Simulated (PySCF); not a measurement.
How do the members of this family differ from one of them?

PySCF, PBE0/def2-SVPD, density fitting, gas phase; each molecule at its own PBE0-D3(BJ)/def2-SVP geometry, one conformer. Singlet excitations by full TDDFT with frozen cores, triplets by Tamm–Dancoff TDDFT and ionisation energies by ΔSCF, from the lowest of the holes tried. 

Reference: `C/N=C/[C@@H]1C[SiH2]N[SiH2]1`, with HOMO energy -7.14 eV, LUMO energy -0.15 eV, lowest singlet excitation 5.11 eV, lowest triplet excitation 4.30 eV, mean polarisability 117.2 au and vertical ionisation energy 8.78 eV.

Changes against it:

```json
{"molecule": "CCO[C@@H]1C[SiH2]N[SiH2]1", "Δ HOMO energy (eV)": "-0.13", "Δ LUMO energy (eV)": "+0.27", "Δ lowest singlet excitation (eV)": "+0.92", "Δ lowest triplet excitation (eV)": "+1.41", "Δ mean polarisability (au)": "-5.3", "Δ vertical ionisation energy (eV)": "+0.15"}
{"molecule": "CS(=O)(=O)[C@H]1C[SiH2]N[SiH2]1", "Δ HOMO energy (eV)": "-0.44", "Δ LUMO energy (eV)": "+0.04", "Δ lowest singlet excitation (eV)": "+1.00", "Δ lowest triplet excitation (eV)": "+1.48", "Δ mean polarisability (au)": "+1.5", "Δ vertical ionisation energy (eV)": "+0.50"}
{"molecule": "c1ccn([C@@H]2C[SiH2]N[SiH2]2)c1", "Δ HOMO energy (eV)": "+1.07", "Δ LUMO energy (eV)": "+0.07", "Δ lowest singlet excitation (eV)": "+0.12", "Δ lowest triplet excitation (eV)": "-0.04", "Δ mean polarisability (au)": "+15.5", "Δ vertical ionisation energy (eV)": "-0.89"}
{"molecule": "CB(C)[C@H]1C[SiH2]N[SiH2]1", "Δ HOMO energy (eV)": "-0.08", "Δ LUMO energy (eV)": "-0.17", "Δ lowest singlet excitation (eV)": "+0.63", "Δ lowest triplet excitation (eV)": "+1.00", "Δ mean polarisability (au)": "+2.6", "Δ vertical ionisation energy (eV)": "+0.15"}
```

Rows whose labels were lost:

| row | Δ HOMO energy (eV) | Δ LUMO energy (eV) | Δ lowest singlet excitation (eV) | Δ lowest triplet excitation (eV) | Δ mean polarisability (au) | Δ vertical ionisation energy (eV) |
| --- | --- | --- | --- | --- | --- | --- |
| P | +0.34 | -0.06 | +0.28 | +0.81 | +24.9 | -0.45 |
| Q | -0.43 | -0.78 | +0.68 | +1.34 | +15.7 | +0.56 |

**Question.** Which row belongs to which of `ClC(Cl)(Cl)[C@H]1C[SiH2]N[SiH2]1` and `[SiH3]N([SiH3])[C@@H]1C[SiH2]N[SiH2]1`?

**Answer.** P = `[SiH3]N([SiH3])[C@@H]1C[SiH2]N[SiH2]1` and Q = `ClC(Cl)(Cl)[C@H]1C[SiH2]N[SiH2]1`. P and Q are told apart most clearly by the vertical ionisation energy (-0.45 against +0.56 eV).

**Question.** Which row has the smallest HOMO–LUMO gap and which the largest, and does the HOMO or the LUMO shift more there?

**Answer.** Smallest, counted from the reference: `c1ccn([C@@H]2C[SiH2]N[SiH2]2)c1`, -1.00 eV (HOMO +1.07, LUMO +0.07), the larger shift being that of the HOMO. Largest: `CS(=O)(=O)[C@H]1C[SiH2]N[SiH2]1`, +0.48 eV (HOMO -0.44, LUMO +0.04), the larger shift being that of the HOMO.

Cost: 7 timed runs behind this (TDDFT PBE0/def2-SVPD; inputs of 17 to 22 atoms) needed 6.3 to 15 min of wall time each (median 11 min), on one thread of Arm Neoverse N1 or Intel Xeon Platinum 8259CL. The hosts were shared with other jobs.
